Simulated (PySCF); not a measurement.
C₃H₈N, charge -1, singlet, geometry from GFN2-xTB (a state made from the parent by changing its charge) (in this run its highest filled SCF level lies above zero, so its values depend strongly on the basis, on diffuse functions most of all). Base run: DF-R2SCAN/aug-cc-pVDZ (PySCF).

PySCF was given this input:
```python
from pyscf import gto, scf, dft
import numpy

mol = gto.Mole()
mol.atom = '''
    C     1.496567    0.657378    0.262143
    C     0.610239   -0.585561   -0.148778
    N    -0.644510   -0.332323   -0.699336
    C    -1.567658    0.110166    0.256125
    H     2.477875    0.339597    0.626631
    H     1.629687    1.309474   -0.599784
    H     0.997710    1.220676    1.048432
    H     1.209368   -1.151453   -0.886897
    H     0.581271   -1.226898    0.802819
    H    -1.417946    1.164603    0.671915
    H    -1.623216   -0.535098    1.196842
    H    -2.578066    0.113459   -0.181552
'''
mol.basis = 'aug-cc-pvdz'
mol.charge = -1
mol.spin = 0
mol.verbose = 4
mol.build()
print('smallest overlap eigenvalue', numpy.linalg.eigvalsh(mol.intor('int1e_ovlp'))[0])

mf = dft.RKS(mol)
mf.xc = 'r2scan'
mf = mf.density_fit(auxbasis='def2-universal-jkfit')
mf.kernel()
mf.analyze()
```

The base run was repeated with changes; each row names its change, and settings that it needs were set with it.

```tsv
change	ΔE vs base (mEh)	basis functions	orbitals kept	SCF cycles	outcome
base	0.000	164	164	13	converged
remove_linear_dep_ threshold = 1e-8	0.000	164	164	13	converged
remove_linear_dep_ threshold = 1e-2	-	164	-	50	not converged
remove_linear_dep_ threshold = 1e-5	0.000	164	164	13	converged
remove_linear_dep_ threshold = 1e-6	0.000	164	164	13	converged
remove_linear_dep_ threshold = 1e-3	-	164	-	50	not converged
remove_linear_dep_ threshold = 1e-4	-	164	-	50	not converged
cart = on	-1.121	172	172	13	converged
```
